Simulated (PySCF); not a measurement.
Here is a job for PySCF.
```python
from pyscf import gto, scf, dft
import numpy

mol = gto.M(
    atom='''
Si   -0.006946    0.011026    1.175022
Si    0.005770    0.036761   -1.095389
H    -1.168779   -0.491957    1.911681
H     1.160872   -0.457016    1.925124
H     0.029161   -1.241944   -1.825373
H    -1.190263    0.743133   -1.570000
H     1.185476    0.778766   -1.556291
''',
    basis='aug-cc-pvdz',
    charge=0,
    spin=1,
    verbose=4,
)
print('smallest overlap eigenvalue', numpy.linalg.eigvalsh(mol.intor('int1e_ovlp'))[0])

mf = dft.UKS(mol)
mf.xc = 'pbe'
mf = mf.density_fit(auxbasis='def2-universal-jkfit')
mf.kernel()
mf.analyze()
```

### Question
Predict the total energy from DF-PBE/aug-cc-pVDZ (PySCF).

### Answer
-581.6057 Eh

### Question
Estimate the nuclear repulsion energy that DF-PBE/aug-cc-pVDZ returns for this input.

### Answer
84.2364 Eh

### Question
What is the computed <S^2> (DF-PBE/aug-cc-pVDZ)?

### Answer
0.754

### Question
What number of basis functions does DF-PBE/aug-cc-pVDZ give?

### Answer
99

### Question
Predict the HOMO energy from DF-PBE/aug-cc-pVDZ.

### Answer
-5.11 eV

These values belong to the state on which the SCF converged, which isn't shown to be the lowest.
